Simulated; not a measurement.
Reactions of `CCCC(C)C(C)C`.

Isolated molecules relaxed with PBE0-D4/def2-TZVP; ΔE leaves out vibrations. CBS: MP2 limit from def2 TZ/QZ plus the TZ coupled-cluster correction, frozen cores. This one scheme is used for every species. Functionals use def2-TZVPP. B3LYP here is the variant with VWN-RPA as its local correlation; programs differ in this. Elements past krypton have def2 core potentials. For Ge, Hf, Se outer-core shells are correlated without core-valence functions, which leaves a few kJ/mol of doubt a bond. Scalar relativity is left out up to krypton. One conformer a species, not always the lowest. Close contacts that the SMILES don't draw, and that count in the energies: H···Hf 2.67 Å in `CC[Se][Hf]([Cl])([Cl])[Cl]`.

| reaction | CCSD(T)/CBS(def2) (kJ/mol) |
| --- | --- |
| `CCCC(C)C(C)C` + CH₃NH₂ → `CNC(C)C` + `CCCCC` | ? |
| `CCCC(C)C(C)C` + H–F → `CCCF` + `CCC(C)C` | ? |
| `CCCC(C)C(C)C` + `[OH][Ge][F]` → `CC(C)[O][Ge][F]` + `CCCCC` | 36 |
| `CCCC(C)C(C)C` + `[Cl][Hf]([Cl])([Cl])[SeH]` → `CC[Se][Hf]([Cl])([Cl])[Cl]` + `CC(C)C(C)C` | ? |
| `CCCC(C)C(C)C` + `CCCCCCCCCCC` → `CCCCCCCCCCCC` + `CCCCC(C)C` | 3 |
| `CCCC(C)C(C)C` + `OB(F)F` → `CCOB(F)F` + `CC(C)C(C)C` | 40 |
| `CCCC(C)C(C)C` + `N=C1O[SiH]1O` → `CO[SiH]1OC1=N` + `CCC(C)C(C)C` | 54 |
| `CCCC(C)C(C)C` + `[CH3][GeH2][SeH]` → `[CH3][GeH2][Se]C` + `CCCC(C)CC` | 8 |
| `CCCC(C)C(C)C` + `CO[SiH](N)Cl` → `CN[SiH](Cl)OC` + `CCCC(C)CC` | 40 |
| `CCCC(C)C(C)C` + `CC(=O)O` → `CCCCC(=O)O` + `CCC(C)C` | -3 |

Fill in the missing values. (Estimate.)

Computed: `CCCC(C)C(C)C` + CH₃NH₂ → `CNC(C)C` + `CCCCC`: +18.9 kJ/mol; `CCCC(C)C(C)C` + H–F → `CCCF` + `CCC(C)C`: +42.0 kJ/mol; `CCCC(C)C(C)C` + `[Cl][Hf]([Cl])([Cl])[SeH]` → `CC[Se][Hf]([Cl])([Cl])[Cl]` + `CC(C)C(C)C`: -4.4 kJ/mol.

Largest T1 diagnostic: 0.016, for `N=C1O[SiH]1O`.

Wall-clock times of runs on species here (2 to 38 atoms): PBE0-D4/def2-TZVPP single point (27 runs), 0.15 to 22 s each on 2 to 11 threads, plus one NVIDIA H100 GPU for 13 of the runs; PBE0-D4/def2-TZVP vibrational analysis (14 runs), 1.2 s to 7.1 min each on 2 to 4 threads, plus one NVIDIA H100 GPU for one of the runs. They ran on various AMD EPYC, Arm Neoverse and Intel Xeon processors (where recorded). Some hosts and some GPUs were shared, and the program was a development build.
